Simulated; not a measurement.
Values are calculated unless marked as measured or tabulated.
Species: neutral dubnium. Configuration: [Rn] 5f14 6d3 7s2. Level of theory: Dirac Kohn-Sham, BLYP, spin-unpolarised, spherical densities, finite nucleus; open shells are shared between the two j in proportion to 2j + 1; Fermi nuclear charge, rms radius 5.96 fm (estimated from 0.836 A^(1/3) + 0.57 fm) (a radial shooting solver on a logarithmic mesh with Libxc functionals).

Radial electron density D(r) = 4 pi r^2 rho(r):

r (bohr)   D(r) (e/bohr)
0.0008972          43.41
0.001236           61.57
0.001688           84.10
0.002325           111.4
0.003201           140.3
0.004373           164.5
0.006023           178.0
0.008228           175.1
0.01133            160.4
0.01548            152.8
0.02132            171.6
0.02936            203.9
0.04011            203.8
0.05523            174.7
0.07546            187.5
0.1039             208.6
0.1431             156.2
0.1955             148.4
0.2692             149.6
0.3678             80.01
0.5065             60.80
0.6975             51.55
0.9529             29.73
1.312              14.84
1.793              6.187
2.469              2.627
3.373              1.249
4.645             0.4013
6.397            0.06790
8.739           0.005954

D(r) has 5 maxima, at r = 0.00663, 0.0345, 0.0983, 0.235, 0.536 bohr, and minima at 0.0149, 0.0603, 0.171, 0.475 bohr, inside which lie 2.17, 10.68, 30.39, 63.74 electrons.

The run behind this took 0.29 s of wall time on one thread (processor not recorded).
